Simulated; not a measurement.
Values are calculated unless marked as measured or tabulated.
Polarisability of the curium ion Cm2+, [Rn] 5f8, at imaginary frequency. Code: a radial shooting solver on a logarithmic mesh with Libxc functionals. Model: scalar-relativistic Kohn-Sham, LDA (Slater exchange, Perdew-Wang correlation), spin-polarised, spherical densities, finite nucleus; open shells are filled with parallel spins first (spin-orbit coupling, left out, can overturn this in heavy ions); Fermi nuclear charge, rms radius 5.8153 fm. Response by self-consistent Sternheimer equations with the Hartree and adiabatic LDA kernel, the relativistic mass of each level held fixed and spin-orbit coupling left out.

| w (hartree) | alpha1(iw) (bohr^3) |
|---|---|
| 0.00266 | 13.25 |
| 0.0143 | 13.22 |
| 0.0360 | 13.02 |
| 0.0697 | 12.52 |
| 0.118 | 11.65 |
| 0.186 | 10.55 |
| 0.280 | 9.403 |
| 0.413 | 8.291 |
| 0.605 | 7.092 |
| 0.892 | 5.677 |
| 1.35 | 4.084 |
| 2.12 | 2.544 |
| 3.59 | 1.311 |
| 6.94 | 0.5030 |
| 17.5 | 0.1134 |

Static values: alpha1 = 13.25 bohr^3 (1.964 angstrom^3; uncoupled 34.44). C6 = 92.46, triple-dipole C9 = 734.1 atomic units. One-pole (London) frequency 4 C6 / (3 alpha1^2) = 0.702 hartree, against 0.559 for minus the highest occupied eigenvalue.

The run behind this took 1.9 s on one thread (processor not recorded).
